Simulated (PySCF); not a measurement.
Job file and geometry (Å, from PBE0-D3(BJ)/def2-SVP) of an NMR shielding run on SMILES C[S](C)->[Zr]([F])([F])([F])([F])<-[S](C)C, C4H12F4S2Zr, GIAO PBE0/pcSseg-1 Zr:def2-TZVP NMR shielding, core potentials past Kr, else non-relativistic, gas phase (PySCF); density fitting, a coarse starting grid and PySCF grid level 2 are the driver's defaults:

```
$ OMP_NUM_THREADS=2 python probes_run.py task.json out

{"job": {"kind": "nmr", "xc": "PBE0", "basis": {"default": "pcSseg-1", "Zr": "def2-TZVP"}}, "charge": 0, "multiplicity": 1}
Zr    -0.723653     0.023399    -0.722338
S     -0.784463    -0.034766     2.105143
C     -1.922894    -1.415523     2.340793
C     -1.867278     1.375618     2.411103
H     -2.806930    -1.281069     1.701606
H     -2.210080    -1.497586     3.397894
H     -1.384213    -2.318437     2.025820
H     -2.755205     1.310584     1.766442
H     -2.153490     1.415414     3.470975
H     -1.292518     2.271518     2.142781
F     -0.493039     0.050013    -2.636500
S      2.104021    -0.028667    -0.765423
C      2.416030     1.397719    -1.825667
C      2.353750    -1.393378    -1.919626
H      1.779274     1.344062    -2.719923
H      3.478392     1.443176    -2.101589
H      2.142101     2.284503    -1.239847
H      1.722131    -1.249198    -2.807606
H      3.413582    -1.469593    -2.198263
H      2.035706    -2.303951    -1.395751
F     -2.639312     0.049662    -0.503794
F     -0.247982     1.845419    -0.240066
F     -0.306660    -1.829269    -0.307913
```

Question: What does the program print?

Answer: 
```
coarse grid: 92424 points
cycle   1  E = -1400.6418343107  dE = -4.154e+00  |g| = 2.082e+00  |ddm| = 5.791e+00
cycle   2  E = -1385.4720881489  dE =  1.517e+01  |g| = 6.811e+00  |ddm| = 1.768e+01
cycle   3  E = -1401.4199142578  dE = -1.595e+01  |g| = 1.496e+00  |ddm| = 1.734e+01
cycle   4  E = -1401.8443015326  dE = -4.244e-01  |g| = 5.899e-01  |ddm| = 1.546e+00
cycle   5  E = -1401.8902229895  dE = -4.592e-02  |g| = 1.028e-01  |ddm| = 3.107e-01
cycle   6  E = -1401.8926695305  dE = -2.447e-03  |g| = 5.523e-02  |ddm| = 1.349e-01
cycle   7  E = -1401.8931876400  dE = -5.181e-04  |g| = 2.441e-02  |ddm| = 5.031e-02
cycle   8  E = -1401.8932859873  dE = -9.835e-05  |g| = 7.908e-03  |ddm| = 2.039e-02
cycle   9  E = -1401.8932951903  dE = -9.203e-06  |g| = 2.166e-03  |ddm| = 5.555e-03
final grid: 193608 points
cycle  10  E = -1401.8930193888  dE =  1.023e-07  |g| = 2.754e-03  |ddm| = 4.663e-03
cycle  11  E = -1401.8930177824  dE =  1.606e-06  |g| = 4.068e-03  |ddm| = 4.678e-03
cycle  12  E = -1401.8930209868  dE = -3.204e-06  |g| = 4.730e-04  |ddm| = 2.618e-03
cycle  13  E = -1401.8930210274  dE = -4.062e-08  |g| = 6.160e-05  |ddm| = 3.473e-04
cycle  14  E = -1401.8930210283  dE = -8.449e-10  |g| = 1.182e-05  |ddm| = 6.571e-05
converged SCF energy = -1401.8930210283

GIAO shielding tensors (ppm)
atom      isotropic    diamagn.    paramagn.     s11        s22        s33       span
  0 Zr         nan         nan         nan        nan        nan        nan        nan
  1 S      568.830    1062.079    -493.249    444.282    576.653    685.554    241.271
  2 C      161.557     253.906     -92.349    145.477    154.720    184.476     38.999
  3 C      161.698     253.866     -92.168    145.721    154.884    184.487     38.766
  4 H       28.877      31.107      -2.230     23.919     28.070     34.641     10.722
  5 H       29.266      28.607       0.659     23.873     26.487     37.439     13.565
  6 H       28.841      31.498      -2.657     23.462     27.446     35.615     12.153
  7 H       28.891      31.096      -2.206     23.930     28.060     34.683     10.753
  8 H       29.268      28.592       0.675     23.874     26.486     37.443     13.569
  9 H       28.858      31.487      -2.630     23.492     27.415     35.666     12.175
 10 F       44.892     476.234    -431.341   -146.493   -104.443    385.613    532.106
 11 S      568.669    1062.085    -493.417    444.000    576.702    685.303    241.304
 12 C      161.711     253.852     -92.141    145.731    154.976    184.426     38.695
 13 C      161.594     253.906     -92.312    145.585    154.645    184.552     38.967
 14 H       28.904      31.098      -2.194     23.958     28.041     34.713     10.756
 15 H       29.269      28.607       0.662     23.874     26.493     37.439     13.565
 16 H       28.859      31.505      -2.646     23.487     27.431     35.658     12.171
 17 H       28.869      31.101      -2.232     23.901     28.071     34.635     10.734
 18 H       29.266      28.609       0.657     23.871     26.484     37.442     13.570
 19 H       28.844      31.489      -2.645     23.465     27.440     35.627     12.162
 20 F       44.976     476.237    -431.261   -146.532   -104.213    385.672    532.204
 21 F       55.954     477.955    -422.002    -80.345    -75.831    324.037    404.382
 22 F       55.992     477.970    -421.977    -79.942    -75.372    323.290    403.232
```

Question: Turn these shieldings into chemical shifts. References, each an isolated molecule treated in the same way: CS2 for ³³S (σ = 495.66 ppm); ¹³C (σ = 184.41 ppm) and ¹H (σ = 31.27 ppm) against TMS; ¹⁹F (σ = 177.25 ppm) vs CFCl3.

Answer: Averaging equivalent atoms: S 1/11: -73; C 2/3/12/13: 22.8; H 4/5/6/7/8/9/14/15/16/17/18/19: 2.27; F 10/20: 132.3; F 21/22: 121.3 ppm. No reference was computed at this level for Zr. Unscaled 19F shifts against computed CFCl3 carry errors that often reach 10 to 50 ppm.

Zr is described by an effective core potential, so it has no shielding of its own here; spin–orbit effects on the atoms bonded to it, which can be large, are absent, and the values of these neighbours are rough.

Size and cost of the density-fitted run: 284 basis functions; peak memory 2.4 GiB.

Run time: the PBE0/pcSseg-1 Zr:def2-TZVP NMR shielding run behind this (23 atoms in its input) took 60 s of wall time on 2 threads of Intel Xeon 6975P-C. The host was shared, so the time is rough.
